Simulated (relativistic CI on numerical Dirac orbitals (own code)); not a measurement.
## Calculated levels, Ac⁴¹⁺

Calculated at this level of theory: Dirac-Coulomb-Breit CI, separate exchange-only KLI orbitals for each configuration, model QED, unscaled Slater integrals (own radial code, finite nucleus).

Configurations in the expansion (outside the closed core [Ar] 3d10): 4s2.4p6.4d10.4f2, 4s2.4p6.4d9.4f3, 4s2.4p6.4d10.4f.5s, 4s2.4p5.4d10.4f3, 4s2.4p6.4d10.4f.5p, 4s2.4p6.4d10.5s2, 4s.4p6.4d10.4f3, 4s2.4p6.4d10.5s.5p, 4s2.4p6.4d10.4f.5d, 4s2.4p6.4d9.4f2.5s, 4s2.4p6.4d10.5p2, 4s2.4p6.4d10.5s.5d, 4s2.4p6.4d10.4f.5f, 4s2.4p6.4d9.4f2.5p, 4s2.4p6.4d10.5p.5d, 4s2.4p6.4d10.4f.5g, 4s2.4p6.4d10.4f.6s, 4s2.4p6.4d10.5d2, 4s2.4p6.4d10.4f.6p, 4s2.4p5.4d10.4f2.5s, 4s2.4p6.4d10.4f.6d, 4s2.4p6.4d10.4f.6f, 4s2.4p6.4d10.4f.7s, 4s.4p6.4d10.4f.5s2, 4s2.4p6.4d10.4f.7p, 4s.4p6.4d10.4f2.5s, 4s.4p6.4d10.4f.5p2, 4p6.4d10.4f4, 4p6.4d9.4f5, 4p5.4d10.4f5, 4p6.4d10.4f2.5s2, 4p6.4d9.4f3.5s2, 4p5.4d10.4f3.5s2, 4p6.4d10.4f.5s2.5p, 4p6.4d10.4f.5s2.5d. Double excitations out of closed p, d and f shells are left out; levels of such configurations are missing from the list, as are those of other unlisted configurations, and high levels can miss mixing partners. These lack a partner that the ground configuration has and come out too high: 4s2.4p6.4d9.4f2.5s, 4s2.4p6.4d9.4f2.5p, 4s2.4p5.4d10.4f2.5s.

The lowest level is 4s2.4p6.4d10.4f2 3H_4, with 82 % of that term; Hund's rules for 4s2.4p6.4d10.4f2 give 3H with J = 4, in agreement.

| No. | Configuration | Term | J | E (cm⁻¹) | % | Landé g | Lifetime (s) |
| --- | --- | --- | --- | --- | --- | --- | --- |
| 1 | 4s2.4p6.4d10.4f2 | 3H | 4 | 0 | 82 | 0.834 |  |
| 2 | 4s2.4p6.4d10.4f2 | 3F | 2 | 33229 | 74 | 0.759 | 8.59e+01 |
| 3 | 4s2.4p6.4d10.4f2 | 3H | 5 | 93013 | 100 | 1.028 | 5.76e-05 |
| 4 | 4s2.4p6.4d10.4f2 | 1G | 4 | 111262 | 45 | 1.064 | 1.62e-04 |
| 5 | 4s2.4p6.4d10.4f2 | 3F | 3 | 113235 | 100 | 1.078 | 9.63e-05 |
| 6 | 4s2.4p6.4d10.4f2 | 3P | 0 | 124240 | 81 |  | 1.59e-01 |
| 7 | 4s2.4p6.4d10.4f2 | 3H | 6 | 148225 | 60 | 1.094 | 4.43e-04 |
| 8 | 4s2.4p6.4d10.4f2 | 3P | 2 | 160782 | 46 | 1.158 | 8.34e-05 |
| 9 | 4s2.4p6.4d10.4f2 | 3P | 1 | 185763 | 100 | 1.496 | 1.80e-04 |
| 10 | 4s2.4p6.4d10.4f2 | 3F | 4 | 212590 | 58 | 1.135 | 4.30e-05 |
| 11 | 4s2.4p6.4d10.4f2 | 1I | 6 | 219003 | 60 | 1.062 | 4.85e-05 |
| 12 | 4s2.4p6.4d10.4f2 | 3P | 2 | 266723 | 51 | 1.233 | 3.91e-05 |
| 13 | 4s2.4p6.4d10.4f2 | 1S | 0 | 370487 | 81 |  | 1.53e-05 |
| 14 | 4s2.4p6.4d9.4f3 | 5H° | 4 | 2199668 | 32 | 0.925 | 1.12e-09 |
| 15 | 4s2.4p6.4d9.4f3 | 5H° | 3 | 2200882 | 43 | 0.725 | 6.45e-09 |
| 16 | 4s2.4p6.4d9.4f3 | 5G° | 2 | 2208987 | 79 | 0.405 | 2.24e-09 |
| 17 | 4s2.4p6.4d9.4f3 | 5I° | 5 | 2221491 | 25 | 0.945 | 1.74e-09 |
| 18 | 4s2.4p6.4d9.4f3 | 3D° | 2 | 2239477 | 26 | 1.163 | 1.20e-09 |
| 19 | 4s2.4p6.4d9.4f3 | 5K° | 6 | 2242104 | 25 | 0.943 | 1.41e-08 |
| 20 | 4s2.4p6.4d9.4f3 | 3L° | 7 | 2242380 | 36 | 0.942 | 1.80e-08 |
| 21 | 4s2.4p6.4d9.4f3 | 5D° | 1 | 2250661 | 32 | 1.158 | 6.53e-10 |
| 22 | 4s2.4p6.4d9.4f3 | 3G° | 4 | 2269324 | 22 | 1.061 | 1.45e-09 |
| 23 | 4s2.4p6.4d9.4f3 | 5F° | 3 | 2280514 | 22 | 1.108 | 1.88e-09 |
| 24 | 4s2.4p6.4d9.4f3 | 5H° | 5 | 2281369 | 39 | 1.086 | 2.21e-09 |
| 25 | 4s2.4p6.4d9.4f3 | 5D° | 0 | 2284234 | 73 |  | 1.41e-09 |
| 26 | 4s2.4p6.4d9.4f3 | 5G° | 4 | 2296233 | 28 | 1.123 | 4.62e-10 |
| 27 | 4s2.4p6.4d9.4f3 | 5H° | 6 | 2299802 | 37 | 1.113 | 1.04e-09 |
| 28 | 4s2.4p6.4d9.4f3 | 5G° | 3 | 2301112 | 36 | 1.062 | 2.23e-10 |
| 29 | 4s2.4p6.4d9.4f3 | 3H° | 4 | 2302630 | 36 | 1.017 | 4.58e-10 |
| 30 | 4s2.4p6.4d9.4f3 | 5D° | 3 | 2303658 | 25 | 1.127 | 2.25e-10 |
| 31 | 4s2.4p6.4d9.4f3 | 5L° | 8 | 2307494 | 52 | 1.051 | 1.01e-04 |
| 32 | 4s2.4p6.4d9.4f3 | 5K° | 7 | 2315214 | 41 | 1.073 | 4.38e-09 |
| 33 | 4s2.4p6.4d9.4f3 | 3F° | 3 | 2321057 | 25 | 1.002 | 5.82e-10 |
| 34 | 4s2.4p6.4d9.4f3 | 5D° | 2 | 2322561 | 37 | 1.492 | 3.40e-10 |
| 35 | 4s2.4p6.4d9.4f3 | 3G° | 5 | 2323177 | 24 | 1.047 | 1.03e-09 |
| 36 | 4s2.4p6.4d9.4f3 | 5G° | 5 | 2329758 | 25 | 1.096 | 2.08e-09 |
| 37 | 4s2.4p6.4d9.4f3 | 3H° | 4 | 2333631 | 21 | 1.069 | 5.66e-10 |
| 38 | 4s2.4p6.4d9.4f3 | 3H° | 5 | 2333704 | 39 | 1.090 | 1.40e-09 |
| 39 | 4s2.4p6.4d9.4f3 | 3H° | 6 | 2334845 | 33 | 1.156 | 1.93e-09 |
| 40 | 4s2.4p6.4d9.4f3 | 5S° | 2 | 2335831 | 22 | 1.252 | 3.27e-10 |
| 41 | 4s2.4p6.4d9.4f3 | 5L° | 9 | 2336104 | 40 | 1.082 | 1.56e-03 |
| 42 | 4s2.4p6.4d9.4f3 | 3F° | 3 | 2336327 | 27 | 1.027 | 1.13e-10 |
| 43 | 4s2.4p6.4d9.4f3 | 5P° | 1 | 2337568 | 28 | 1.515 | 2.00e-10 |
| 44 | 4s2.4p6.4d9.4f3 | 5D° | 4 | 2343899 | 33 | 1.226 | 4.42e-10 |
| 45 | 4s2.4p6.4d9.4f3 | 5H° | 7 | 2345235 | 29 | 1.136 | 9.52e-10 |
| 46 | 4s2.4p6.4d9.4f3 | 3I° | 5 | 2348051 | 27 | 1.031 | 4.53e-10 |
| 47 | 4s2.4p6.4d9.4f3 | 5D° | 2 | 2349206 | 20 | 1.060 | 3.38e-09 |
| 48 | 4s2.4p6.4d9.4f3 | 3M° | 10 | 2349698 | 44 | 1.087 | 2.93e-02 |
| 49 | 4s2.4p6.4d9.4f3 | 3K° | 6 | 2350064 | 32 | 1.004 | 2.44e-08 |
| 50 | 4s2.4p6.4d9.4f3 | 5D° | 1 | 2351101 | 41 | 1.005 | 1.30e-10 |
| 51 | 4s2.4p6.4d9.4f3 | 3I° | 7 | 2354083 | 36 | 1.064 | 7.16e-08 |
| 52 | 4s2.4p6.4d9.4f3 | 3F° | 4 | 2356334 | 18 | 1.056 | 1.42e-10 |
| 53 | 4s2.4p6.4d9.4f3 | 3F° | 2 | 2357778 | 43 | 0.809 | 1.61e-09 |
| 54 | 4s2.4p6.4d9.4f3 | 3L° | 8 | 2360279 | 28 | 1.105 | 2.12e-04 |
| 55 | 4s2.4p6.4d9.4f3 | 3H° | 6 | 2360410 | 25 | 1.097 | 1.05e-09 |
| 56 | 4s2.4p6.4d9.4f3 | 3P° | 0 | 2369352 | 49 |  | 1.84e-08 |
| 57 | 4s2.4p6.4d9.4f3 | 3G° | 3 | 2369753 | 25 | 1.096 | 2.53e-10 |
| 58 | 4s2.4p6.4d9.4f3 | 3H° | 4 | 2370220 | 28 | 1.021 | 8.01e-10 |
| 59 | 4s2.4p6.4d9.4f3 | 5H° | 6 | 2373812 | 33 | 1.090 | 5.14e-09 |
| 60 | 4s2.4p6.4d9.4f3 | 3D° | 2 | 2374701 | 28 | 1.214 | 2.61e-09 |
| 61 | 4s2.4p6.4d9.4f3 | 3K° | 8 | 2385668 | 30 | 1.078 | 2.31e-04 |
| 62 | 4s2.4p6.4d9.4f3 | 3F° | 2 | 2386828 | 39 | 0.867 | 1.36e-10 |
| 63 | 4s2.4p6.4d9.4f3 | 1H° | 5 | 2387702 | 23 | 1.033 | 2.21e-10 |
| 64 | 4s2.4p6.4d9.4f3 | 3D° | 1 | 2395733 | 49 | 1.069 | 1.26e-10 |
| 65 | 4s2.4p6.4d9.4f3 | 3S° | 1 | 2395975 | 27 | 1.519 | 1.00e-10 |
| 66 | 4s2.4p6.4d9.4f3 | 3F° | 4 | 2396717 | 20 | 1.141 | 2.59e-10 |
| 67 | 4s2.4p6.4d9.4f3 | 3G° | 3 | 2398851 | 40 | 0.994 | 1.67e-10 |
| 68 | 4s2.4p6.4d9.4f3 | 3G° | 4 | 2398989 | 28 | 1.078 | 2.08e-10 |
| 69 | 4s2.4p6.4d9.4f3 | 3I° | 6 | 2399144 | 30 | 1.081 | 7.73e-10 |
| 70 | 4s2.4p6.4d9.4f3 | 3I° | 6 | 2403211 | 35 | 1.073 | 5.08e-09 |

Energies count from the lowest computed level; ° marks odd parity; lifetimes are radiative, by E1, M1, E2, M2, E3 decay to levels of this space only.

The mean weight of the leading LS term, summed over parents, in these 70 levels is 40 %, and that of the leading jj configuration (from the same eigenvectors) 82 %, so jj coupling describes them better and the LS labels are nominal.

At this charge energies of transitions that change n are usually good to better than 1 %, and those within a shell (Δn = 0) to a few per cent.

LS names give the leading component of a level, which can be under half, so a name can repeat, a term be missing and a line seem to break the LS rules.

The run behind this took 7.8 s on one thread of Arm Neoverse V1. The host was shared with other jobs, which can slow a run.
